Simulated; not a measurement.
Results of a calculation; reference values are marked as such.
Task: All-electron atom: U LXXVI in [Ne] 3s2 3p5. Code: a radial shooting solver on a logarithmic mesh with Libxc functionals. Model: scalar-relativistic Kohn-Sham, PBE, spin-polarised, spherical densities, finite nucleus; open shells are filled with parallel spins first (spin-orbit coupling, left out, can overturn this in heavy ions); Fermi nuclear charge, rms radius 5.8571 fm. Some entries of the table are withheld. Estimate them.

orbital  occ.  eigenvalue (hartree)  <r^2> (bohr^2)
1s up       1             -4505.179       0.0002619
1s down     1             -4504.999       0.0002618
2s up       1             -1034.386        0.003845
2s down     1             -1034.268        0.003845
2p up       3                   (1)             (2)
2p down     3                   (3)             (4)
3s up       1             -409.2394         0.02219
3s down     1             -408.7742         0.02220
3p up       3             -370.9076         0.02294
3p down     2             -370.4461         0.02295

Result: 
(1) 2p up eigenvalue (hartree): -900.9746
(2) 2p up <r^2> (bohr^2): 0.003412
(3) 2p down eigenvalue (hartree): -900.8026
(4) 2p down <r^2> (bohr^2): 0.003411

Run time: the run behind this needed 0.11 s on one thread (processor not recorded).
